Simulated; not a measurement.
`COC1[SiH2][SiH2]1` + H₂ → `C1[SiH2][SiH2]1` + CH₃OH at 298.15 K and 1 bar (hydrogenolysis of a C–O bond).

Gas-phase electronic energies from the program, PBE0-D4/def2-TZVP geometries. CBS: MP2 limit from def2 TZ/QZ plus the TZ coupled-cluster correction, frozen cores. This one scheme is used for every species. One conformer a species, not always the lowest.

```json
{"species": "`COC1[SiH2][SiH2]1`", "CCSD(T)/CBS energy (Eh)": "-734.16550", "H − E (kJ/mol)": "263.5", "S (J/(mol·K))": "354.6"}
{"species": "H₂", "CCSD(T)/CBS energy (Eh)": "-1.17544", "H − E (kJ/mol)": "35.1", "S (J/(mol·K))": "130.4"}
{"species": "`C1[SiH2][SiH2]1`", "CCSD(T)/CBS energy (Eh)": "-619.77066", "H − E (kJ/mol)": "170.4", "S (J/(mol·K))": "288.4"}
{"species": "CH₃OH", "CCSD(T)/CBS energy (Eh)": "-115.61712", "H − E (kJ/mol)": "146.3", "S (J/(mol·K))": "238.2"}
```

H − E and S are ideal-gas, rigid-rotor, harmonic terms from PBE0-D4/def2-TZVP, for one conformer and one mirror image of each species. For small species the MP2-based limit differs from directly extrapolated CCSD(T) by up to some mEh (0.8 for H₂); such offsets cancel only in part. 1 Eh = 2625.50 kJ/mol, R = 8.31446 J/(mol·K).

Problem. By hand: ΔE, ΔH, ΔS and ΔG.

Solution. ΔE = (-619.77066) + (-115.61712) − (-734.16550) − (-1.17544) = -0.04684 Eh = -123.0 kJ/mol. Δ(H − E) = 170.4 + 146.3 − 263.5 − 35.1 = 18.1, so ΔH = -104.9 kJ/mol. ΔS = 288.4 + 238.2 − 354.6 − 130.4 = 41.6 J/(mol·K). ΔG = -104.9 − 298.15 × (41.6)/1000 = -117.3 kJ/mol.

Problem. By hand: the equilibrium constant, and the temperature at which ΔG would vanish if ΔH and ΔS stayed fixed.

Solution. log₁₀ K = −ΔG/(RT ln 10) = 20.6. ΔH and −TΔS have one sign here, so there is no such temperature.

ΔH outweighs TΔS. A doubt of 5 kJ/mol in ΔE shifts log₁₀ K by 0.9 here. Other conformers and mirror images would add mixing entropy, several J/(mol·K) or more a flexible species. These are equilibria of isolated gas molecules and say nothing of rates. Largest T1 diagnostic: 0.013 (customary marks: 0.02 for closed shells, 0.045 for open ones).

Wall-clock times of runs on species here (2 to 13 atoms): PBE0-D4/def2-TZVP relaxation (4 runs), 0.15 to 33 s each; PBE0-D4/def2-TZVP vibrational analysis (4 runs), 0.15 s to 3 min each. They ran on 2 to 4 threads of AMD EPYC 7B13 or Intel Xeon 6975P-C (where recorded). Some hosts were shared, and the program was a development build.
